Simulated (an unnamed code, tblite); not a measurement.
Cost and result up the ladder for [FeCp(C6H5CCH)]+ (C13H11Fe⁺) (25 atoms). Charge 1, multiplicity 1. Geometry: r2SCAN-D4/def2-SVP.

```xyz
25

Fe    0.162    0.287    0.269
C     1.778    0.942    1.356
C     2.139    0.763   -0.016
C     1.897   -0.603   -0.362
C     1.387   -1.268    0.796
C     1.314   -0.313    1.858
H     1.825    1.878    1.914
H     2.507    1.539   -0.688
H     2.038   -1.052   -1.346
H     1.076   -2.313    0.848
H     0.943   -0.503    2.867
C    -1.290   -0.561   -0.978
C    -1.240   -1.751   -1.757
C    -1.221   -2.762   -2.432
C    -1.711   -0.603    0.390
C    -1.682    0.567    1.186
C    -1.223    1.793    0.641
C    -0.802    1.847   -0.712
C    -0.828    0.683   -1.515
H    -1.216   -3.656   -3.033
H    -1.986   -1.564    0.831
H    -1.937    0.503    2.247
H    -1.127    2.674    1.280
H    -0.377    2.770   -1.114
H    -0.426    0.704   -2.531
```

The unnamed code on 2 threads of AMD EPYC 7R13 on a shared host and a share (18 GiB) of an NVIDIA H100 80GB HBM3; xTB runs through tblite. Times are rough, summed over both states, and most runs start from the orbitals of an earlier one. RPA@PBE/def2-TZVP serves as the yardstick here, not as an exact answer. The other state is a triplet at its own geometry.

The xTB rows come from tblite. Correlated methods freeze 18 core orbitals; core or outer-core shells of Fe are correlated, in sets that lack core-valence functions. Single mean-field runs in def2-TZVP are fitted with def2-universal-jkfit.

Run but left out: HF/STO-3G, B2PLYP/def2-TZVP, PBE-QIDH/def2-TZVP (singlet: restricted singlet, unstable in another Hartree–Fock run and untested here); HF/def2-TZVP, MP2/def2-TZVP (singlet: restricted singlet, unstable towards broken spin symmetry).

Correlated methods converge slowly with the basis.

xTB has no spin-polarisation term.

| level | functions | wall time | triplet − singlet (eV) | difference from RPA@PBE/def2-TZVP (eV) | remarks |
| --- | --- | --- | --- | --- | --- |
| GFN2-xTB | 72 | – | 1.26 | -0.20 | – |
| GFN1-xTB | 83 | – | 1.25 | -0.22 | – |
| PBE0-D4/def2-TZVP (with forces) | 514 | 26 s | 0.95 | -0.51 | restricted SCF unstable in HF (singlet) |
| PBE-D4/def2-TZVP | 514 | 27 s | 1.62 | 0.15 | – |
| r2SCAN-D4/def2-TZVP (with forces) | 514 | 27 s | 1.31 | -0.15 | restricted SCF unstable in HF (singlet) |
| B97M-V/def2-TZVP | 514 | 31 s | 1.35 | -0.11 | restricted SCF unstable in HF (singlet) |
| RPA@PBE/def2-TZVP | 514 | 34 s | 1.47 | 0.00 | – |
